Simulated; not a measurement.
`C#CB(C)CCl` + H–F → `CB(F)CCl` + `C#C`  (ligand exchange at a B–C bond)

Computed with an electronic-structure code on PBE0-D4/def2-TZVP structures; ΔE is electronic, products minus reactants. CBS: MP2 limit from def2 TZ/QZ plus the TZ coupled-cluster correction, frozen cores. This one scheme is used for every species. DFT in def2-TZVPP. Each species was taken in one conformer, which may not be the lowest.

```tsv
level	ΔE (kJ/mol)
PBE	-88.8
CCSD/CBS(def2)	-92.9
```

(1) What does CCSD(T)/CBS give? (Best estimate.)

Largest T1 diagnostic among the species: 0.013.

Answers

(1) The calculation gave: -88.8 kJ/mol. The listed levels differ from it by 0.0, -4.1 kJ/mol.

In def2-TZVPP, CCSD(T) changes the Hartree–Fock value by +22.5 kJ/mol (the triples alone add +4.1 kJ/mol) and MP2 changes it by +30.7 kJ/mol. The D4 term adds +8.5 kJ/mol with B3LYP and +4.9 kJ/mol with PBE0; it sums over pairs of atoms, weighted by their polarisabilities, and B3LYP, whose exchange is more repulsive, gets the larger term.

B3LYP here is the variant with VWN-RPA as its local correlation; programs differ in this.

CCSD(T)/CBS has its own doubt, a few kJ/mol and more with outer-core shells, so smaller differences from it don't rank the levels.

Wall-clock times of runs on species here (2 to 12 atoms): PBE0-D4/def2-TZVPP single point (4 runs), 0.15 to 4.1 s each; CCSD(T)/def2-TZVPP single point (4 runs), 0.25 s to 4.9 min each. They ran on 2 to 4 threads of Arm Neoverse V1 or Arm Neoverse V2 (where recorded). Some hosts were shared, and the program was a development build.
